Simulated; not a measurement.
Program: an electronic-structure code. Geometries: PBE0-D4/def2-TZVP. ΔE: electronic, gas phase. CBS: MP2 limit from def2 TZ/QZ plus the TZ coupled-cluster correction, frozen cores. DFT in def2-TZVPP. For Br outer-core shells are correlated without core-valence functions, which leaves a few kJ/mol of doubt a bond. Scalar relativity is left out up to krypton. Each species was taken in one conformer, which may not be the lowest.

`CCB(F)Br` + `O[SiH2]F` → `O[SiH2]B(F)Br` + `CCF`  (formal exchange of groups at a B–C bond)

`CCB(F)Br`:

Z-matrix (Å, degrees):
```
C
C 1 1.524
H 1 1.092 2 111.2
H 1 1.092 2 111.4 3 -120.2
H 1 1.092 2 111.4 3 120.2
B 2 1.556 1 115.4 3 -179.9
H 2 1.097 1 111.1 3 57.5
H 2 1.098 1 111.1 3 -57.4
Br 6 1.928 2 121.5 1 -179.7
F 6 1.317 2 122.3 1 0.4
```

`O[SiH2]F`:

```xyz
6

O    -0.305   -0.100   -1.232
Si    0.257    0.080    0.287
F     0.139   -1.286    1.105
H    -1.248   -0.193   -1.372
H     1.686    0.420    0.164
H    -0.530    1.079    1.047
```

`O[SiH2]B(F)Br`:

Cartesian coordinates in Å:
```
O -0.435 -0.621 -1.624
Si -0.842 0.070 -0.187
B 0.783 0.162 1.027
F 0.744 0.488 2.297
Br 2.526 -0.218 0.281
H 0.495 -0.597 -1.860
H -1.352 1.460 -0.365
H -1.919 -0.745 0.430
```

`CCF`:

Z-matrix (Å, degrees):
```
C
C 1 1.504
H 1 1.092 2 110.8
H 1 1.093 2 109.9 3 119.7
H 1 1.091 2 110.8 3 -120.6
F 2 1.386 1 110.1 3 60.3
H 2 1.094 1 111.6 3 179.4
H 2 1.094 1 111.6 3 -58.8
```

CCSD(T)/CBS gives +63.4 kcal/mol.

Question: Another level gave +66.6 kcal/mol. Which?
A. PBE0-D4/def2-TZVPP
B. CAM-B3LYP/def2-TZVPP
C. MP2/def2-TZVPP
D. PBE/def2-TZVPP

Answer: C. MP2/def2-TZVPP 66.6, PBE 56.5, CAM-B3LYP 61.9, PBE0-D4 59.1 kcal/mol.

Largest T1 diagnostic among the species: 0.012.

From PBE to PBE0 (25 % exact exchange), in def2-TZVPP and without D4, ΔE moves by +2.7 kcal/mol. Leaving LDA and LC-ωPBE aside and taking each functional with its dispersion term where it has one, the values, not all of them listed here, spread over 7.1 kcal/mol, from revPBE-D4 to PBE-QIDH. LDA lies +1.9 kcal/mol from PBE without D4. At CCSD(T), def2-SVP lies −4.4 kcal/mol from the extrapolated value and def2-TZVPP −0.6 kcal/mol.

CCSD(T)/CBS has its own doubt, a few kJ/mol and more with outer-core shells, so smaller differences from it don't rank the levels.

Wall times of runs on species here (6 to 10 atoms): revPBE-D4/def2-TZVPP single point (4 runs), 1.1 to 1.9 s each on 2 to 4 threads; PBE-D4/def2-TZVPP single point (4 runs), 1.5 to 2.4 s each on 2 to 4 threads; LC-wPBE/def2-TZVPP single point, 2.6 s on 4 threads; CCSD(T)/def2-SVP single point (4 runs), 0.85 to 7 s each on 2 to 4 threads; PBE0-D4/def2-TZVP vibrational analysis (4 runs), 30 s to 2.2 min each on 2 to 4 threads; CCSD(T)/def2-TZVPP single point (4 runs), 9.5 s to 2.8 min each on 2 to 4 threads. They ran on Arm Neoverse V1 or Arm Neoverse V2 (where recorded). Some hosts were shared with other jobs. The program was a development build.
